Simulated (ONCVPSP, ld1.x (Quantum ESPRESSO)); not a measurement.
# Pseudopotentials across the periodic table

Generated with ld1.x 7.5 (TM, RRKJ, ultrasoft, PAW), atompaw 4.2 or ONCVPSP 4.0.1. The cutoff is in Ry: for ld1.x and atompaw files where the sum of valence levels is converged to 10 mRy in a Bessel basis, for ONCV files where the hardest occupied wave has 1 mHa per electron of residual kinetic energy. The error is the largest all-electron minus pseudo excitation energy over each file’s own test configurations (ionisations up to +4, promotions, holes and added fractions of an electron), all of which were solved. The labels leave out finer settings (local radius, basis sizes, second energies), which also bear on the numbers. Spin-polarised tests are not counted. The rows are a selection from randomly drawn settings: files with unsolved tests, undetermined cutoffs or missed reference levels are left out.

A true bound ghost makes a file unfit for plane-wave use even where its test errors are small: the radial tests pick states by their node count and pass the ghost by.

| element | potential | cutoff (Ry) | largest error (meV) | bound ghosts |
| --- | --- | --- | --- | --- |
| N | ONCV, PBEsol, scalar-relativistic, rc 1.10/1.40/1.05 (spd), local smoothed, core correction yes, reference 2s1.75 2p3.25, qcut 5.9/9.2/8.3, projectors 2/2/2 | 177 | +120 | none |
| Co | ONCV, Wu-Cohen, scalar-relativistic, rc 1.25/1.15/0.90 (spd), local smoothed, core correction yes, reference 3s2 3p6 3d7 4s1 4p1, qcut 8/15.1/17.3, projectors 3/3/3 | 223 | +2.9 | none |
| Cd | ONCV, PBE, scalar-relativistic, rc 2.10/1.35/1.25 (spd), local smoothed, core correction no, reference 4p6 4d10 5s2, qcut 2.6/11.6/7.3, projectors 2/2/2 | 160 | +44 | s |
| Sb | ONCV, PBE, non-relativistic, rc 2.05/1.75 (sp), local p, core correction yes, reference 5s2 5p2, qcut 3.5/4.4, projectors 1/0 | 150 | -93 | s |
| W | RRKJ, PBE, scalar-relativistic, rc 2.35/3.80/2.55 (spd), local s, core correction yes, reference 5d4 6s1.5 6p0 | 21 | -647 | none |
| Pt | ONCV, PBE, fully relativistic, rc 2.35/2.40/1.55 (spd), local smoothed, core correction yes, reference 5d9 6s1, qcut 2.6/3.1/6, projectors 3/2/3 | 39 | -38 | s, p3/2, p1/2 |
| Es | ONCV, revPBE, scalar-relativistic, rc 2.40/2.55/2.00/1.15 (spdf), local smoothed, core correction no, reference 5f11 6s2 6p6 7s1.5, qcut 4.7/5.7/5.3/15.4, projectors 2/2/2/1 | 167 | -9.8 | s, p |

(1) Fill in the row for U: ONCV, PBEsol, scalar-relativistic, rc 2.70/3.00/4.00/1.80 (spdf), local f, core correction yes, reference 5f3 6s2 6p6 6d1 7s1.75, qcut 5.8/4.3/4.8/11.4, projectors 2/2/2/0.

## Answers

(1) cutoff 84 Ry, largest error -103 meV, bound ghosts: s, p.

Cost: 8 timed runs behind this took 2.6 to 10 s of wall time each (median 5.5 s), on one thread (processor not recorded).
